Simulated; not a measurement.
Reaction (formal exchange of groups at a Ga–C bond): `N=C=[CH][GaH2]` + `C=CNC` → `C=CN[CH2][GaH2]` + `C=C=N`

Computed with an electronic-structure code on PBE0-D4/def2-TZVP structures; ΔE is electronic, products minus reactants. CBS: MP2 limit from def2 TZ/QZ plus the TZ coupled-cluster correction, frozen cores. This one scheme is used for every species. For Ga outer-core shells are correlated without core-valence functions, which leaves a few kJ/mol of doubt a bond. Scalar relativity is left out up to krypton. Each species was taken in one conformer, which may not be the lowest.

```csv
species,CCSD(T)/CBS(def2) energy (Eh)
`N=C=[CH][GaH2]`,-2057.09147
`C=CNC`,-173.03872
`C=CN[CH2][GaH2]`,-2097.57295
`C=C=N`,-132.55079
```

(1) Work out ΔE.

Largest T1 diagnostic among the species: 0.015.

Answers

(1) ΔE = (-2097.57295) + (-132.55079) − (-2057.09147) − (-173.03872) = 0.00645 Eh = +4.0 kcal/mol.

The D4 term adds −2.4 kcal/mol with B3LYP and −1.2 kcal/mol with PBE0; it sums over pairs of atoms, weighted by their polarisabilities, and B3LYP, whose exchange is more repulsive, gets the larger term. In def2-TZVPP, CCSD(T) changes the Hartree–Fock value by −9.7 kcal/mol (the triples alone add −1.4 kcal/mol) and MP2 changes it by −9.5 kcal/mol.

B3LYP here is the variant with VWN-RPA as its local correlation; programs differ in this.

Wall times of runs on species here (6 to 13 atoms): PBE0-D4/def2-TZVPP single point (4 runs), 0.6 to 3.4 s each on 2 to 4 threads, plus one NVIDIA H100 GPU for one of the runs; PBE0-D4/def2-TZVP vibrational analysis (3 runs), 15 s to 2.3 min each on 2 to 4 threads. They ran on various AMD EPYC and Arm Neoverse processors (where recorded). Some hosts and some GPUs were shared with other jobs. The program was a development build.
